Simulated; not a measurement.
`CC[O][InH2]`, one more setting.

```yaml
crystal:
  periodic: [false, false, false]
  atoms:
    - {symbol: C, position_ang: [-0.810536, 0.349347, 0.975285]}
    - {symbol: C, position_ang: [-0.362101, 1.058449, -0.284742]}
    - {symbol: O, position_ang: [0.552501, 0.358138, -1.075209]}
    - {symbol: In, position_ang: [1.325839, -1.460833, -0.881340]}
    - {symbol: H, position_ang: [0.037986, 0.131749, 1.631695]}
    - {symbol: H, position_ang: [-1.514162, 0.972190, 1.534481]}
    - {symbol: H, position_ang: [-1.311342, -0.596028, 0.744949]}
    - {symbol: H, position_ang: [-1.247016, 1.293461, -0.894819]}
    - {symbol: H, position_ang: [0.085838, 2.024533, -0.008834]}
    - {symbol: H, position_ang: [2.394356, -1.706209, -2.189119]}
    - {symbol: H, position_ang: [0.848628, -2.424787, 0.447651]}
basis:
  gaussian: {orbitals: def2-mTZVPP}
hamiltonian: {xc: {name: r2SCAN0}}
scf: {lower_state_search: full}
output: {forces: true}
```

```sh
$ dft run in.yaml --threads 2 --pin off --events-out ev --progress --plain --max-ram 32768MiB --backend cpu
```

Shortened log:

```
Functional definition: r2SCAN0
1337 factors; integrals over basis functions are off by at most 1.2e-3 eV
mean field evaluation 1: about -9399.8664 eV, gradient 6.3e1 eV
mean field evaluation 2: about -9400.0670 eV, gradient 6.3e1 eV
mean field evaluation 4: about -9406.6098 eV, gradient 2.6e1 eV
mean field evaluation 8: about -9408.0776 eV, gradient 1.5e0 eV
mean field evaluation 16: about -9408.0830 eV, gradient 4.0e-4 eV
mean field -9408.08300788 eV, -345.7406735118 hartree, gradient 8.7e-6 eV, S^2 0.000000; 0 other end points of the search recorded, 0 dependent functions left out
reference -9408.08302600 eV, -345.7406741780 hartree; 24, 24 occupied and 109, 109 virtual orbitals, 1337 factors
Total energy: -9408.08302600 eV, -345.7406741780 hartree
Atom 0 at    -0.810536     0.349347     0.975285 Å, force    -0.016833    -0.067295     0.082363 eV/Å
Atom 1 at    -0.362101     1.058449    -0.284742 Å, force    -0.067661     0.174537    -0.044251 eV/Å
Atom 2 at     0.552501     0.358138    -1.075209 Å, force    -0.062372     0.068936     0.044416 eV/Å
Atom 3 at     1.325839    -1.460833    -0.881340 Å, force     0.053053    -0.115869     0.008916 eV/Å
Atom 4 at     0.037986     0.131749     1.631695 Å, force    -0.090643     0.029480    -0.083079 eV/Å
Atom 5 at    -1.514162     0.972190     1.534481 Å, force     0.085494    -0.071448    -0.071798 eV/Å
Atom 6 at    -1.311342    -0.596028     0.744949 Å, force     0.058386     0.111169     0.015374 eV/Å
Atom 7 at    -1.247016     1.293461    -0.894819 Å, force     0.110236    -0.040305     0.077423 eV/Å
Atom 8 at     0.085838     2.024533    -0.008834 Å, force    -0.050233    -0.127931    -0.028184 eV/Å
Atom 9 at     2.394356    -1.706209    -2.189119 Å, force    -0.056286    -0.003162     0.077892 eV/Å
Atom 10 at     0.848628    -2.424787     0.447651 Å, force     0.036859     0.041888    -0.079070 eV/Å
Dipole moment:    -0.028238    -0.243740     0.210052 e Å
```

It took 7 s on 2 threads of a server CPU on a shared host, with 0.37 GiB of host memory at the peak.

Hardware for the timed runs behind this: 2 threads (processor not recorded), plus one NVIDIA H100 GPU for one of the runs. Some GPUs were shared with other jobs. The program was a development build.
